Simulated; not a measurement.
cis-[Ni(NH3)2(en)2]2+ (C4H22N6Ni²⁺). Charge 2, multiplicity 3. Geometry PBE-D4/def2-SVP; atoms count from 1.

```xyz
33

C    -1.7503   -1.9187    0.9766
C    -1.9476   -1.9206   -0.5323
C     2.7097    0.2229    0.6175
C     2.6311   -0.0517   -0.8772
N    -1.5270    1.5858    1.2214
N    -0.1143    2.0820   -1.4097
N    -0.4453   -1.2840    1.3017
N    -1.8304   -0.5299   -1.0441
N     1.5766    1.0989    1.0156
N     1.3014   -0.6334   -1.2010
Ni   -0.1830    0.4093   -0.0206
H    -2.2007    2.1675    0.6974
H    -1.0412    2.2610    1.8335
H    -2.1201    1.0452    1.8712
H    -0.9451    2.1473   -2.0196
H     0.6784    2.0793   -2.0716
H    -0.0610    3.0123   -0.9639
H     0.3018   -1.9856    1.1829
H    -0.4149   -1.0597    2.3076
H    -1.8323   -2.9502    1.3789
H    -2.5568   -1.3310    1.4641
H    -1.1633   -2.5368   -1.0205
H    -2.9204   -2.3886   -0.7925
H    -2.7189   -0.0362   -0.8655
H    -1.7563   -0.5534   -2.0721
H     1.8077    2.0727    0.7637
H     1.5065    1.1137    2.0440
H     3.6966    0.6607    0.8770
H     2.6295   -0.7274    1.1864
H     2.7460    0.8965   -1.4438
H     3.4696   -0.7065   -1.1950
H     1.3226   -1.6431   -0.9898
H     1.1513   -0.5982   -2.2204
```

Single mean-field runs in def2-TZVP are fitted with def2-universal-jkfit.

Q: Estimate the Mulliken populations of the heavy atoms from the PBE0/def2-TZVP orbitals of the program.

A: 
```tsv
atom	charge (e)	spin (α − β)	d electrons
C1	-0.22	0.00	–
C2	-0.20	0.00	–
C3	-0.20	0.00	–
C4	-0.21	0.00	–
N5	-0.64	0.06	–
N6	-0.64	0.06	–
N7	-0.45	0.07	–
N8	-0.44	0.07	–
N9	-0.44	0.06	–
N10	-0.45	0.07	–
Ni11	0.46	1.64	8.47
```
Mulliken values depend strongly on the basis.

Q: Where does the spin sit?

A: Summed by element: C -0.01, N 0.37, Ni 1.64, H -0.01, of 2 unpaired in all. Largest on single atoms: Ni11 1.64, N7 0.07, N10 0.07.

Q: And the Mayer bond orders between heavy atoms (over 0.3)?

A: N5–Ni11 0.38 (2.18 Å); N6–Ni11 0.38 (2.18 Å); N7–Ni11 0.40 (2.16 Å); N8–Ni11 0.42 (2.15 Å); N9–Ni11 0.42 (2.16 Å); N10–Ni11 0.40 (2.16 Å); C1–C2 1.00 (1.52 Å); C1–N7 0.94 (1.49 Å); C2–N8 0.94 (1.49 Å); C3–C4 1.00 (1.52 Å); C3–N9 0.94 (1.49 Å); C4–N10 0.94 (1.49 Å).
